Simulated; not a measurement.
Species: the tellurium ion Te+. Configuration: [Kr] 4d10 5s2 5p3. Method: non-relativistic Kohn-Sham, PBE, spin-polarised, spherical densities, point nucleus; open shells are filled with parallel spins first (spin-orbit coupling, left out, can overturn this in heavy ions); relativity is left out, which matters for an element this heavy; computed with a radial shooting solver on a logarithmic mesh with Libxc functionals.

Normalised radial functions P(r) = r R(r), r in bohr:

r	4p down	5s up
0.001484	0.0015	0.0237
0.001713	0.0019	0.0270
0.001979	0.0026	0.0307
0.002285	0.0034	0.0349
0.002639	0.0045	0.0396
0.003048	0.0059	0.0447
0.00352	0.0078	0.0503
0.004065	0.0103	0.0564
0.004695	0.0135	0.0628
0.005422	0.0176	0.0697
0.006262	0.0230	0.0767
0.007232	0.0299	0.0837
0.008352	0.0388	0.0905
0.009646	0.0500	0.0966
0.01114	0.0641	0.1017
0.01287	0.0817	0.1050
0.01486	0.1033	0.1059
0.01716	0.1296	0.1035
0.01982	0.1610	0.0971
0.02289	0.1977	0.0856
0.02643	0.2395	0.0683
0.03052	0.2856	0.0447
0.03525	0.3341	0.0147
0.04071	0.3819	-0.0208
0.04702	0.4245	-0.0602
0.0543	0.4557	-0.1004
0.06271	0.4675	-0.1370
0.07242	0.4511	-0.1642
0.08364	0.3979	-0.1758
0.09583	0.3078	-0.1669
0.1107	0.1682	-0.1322
0.1278	-0.0121	-0.0711
0.1476	-0.2182	0.0117
0.1705	-0.4249	0.1049
0.1969	-0.5972	0.1910
0.2274	-0.6958	0.2489
0.2626	-0.6853	0.2584
0.3032	-0.5442	0.2069
0.3502	-0.2753	0.0953
0.4045	0.0901	-0.0583
0.4671	0.4943	-0.2200
0.5394	0.8658	-0.3471
0.623	1.1368	-0.3997
0.7195	1.2613	-0.3525
0.8309	1.2305	-0.2054
0.9596	1.0733	0.0163
1.108	0.8427	0.2694
1.28	0.5962	0.5059
1.478	0.3791	0.6857
1.707	0.2154	0.7843
1.971	0.1084	0.7939
2.277	0.0476	0.7225
2.629	0.0180	0.5935
3.037	0.0057	0.4389
3.507	0.0015	0.2909
4.05	0.0003	0.1722
4.678	0.0001	0.0904
5.402	0.0000	0.0415
6.239	0.0000	0.0162
7.205	0.0000	0.0053
8.321	0.0000	0.0014

4p down: eigenvalue -120.46 eV, 2 radial nodes at r = 0.127, 0.391 bohr, <r> = 0.833 bohr, 90 % of the charge inside 1.22 bohr. 5s up: eigenvalue -22.986 eV, 4 radial nodes at r = 0.0375, 0.145, 0.384, 0.950 bohr, <r> = 2.11 bohr, 90 % of the charge inside 3.06 bohr.

Run time: the calculation behind this needed 0.21 s on one thread (processor not recorded).
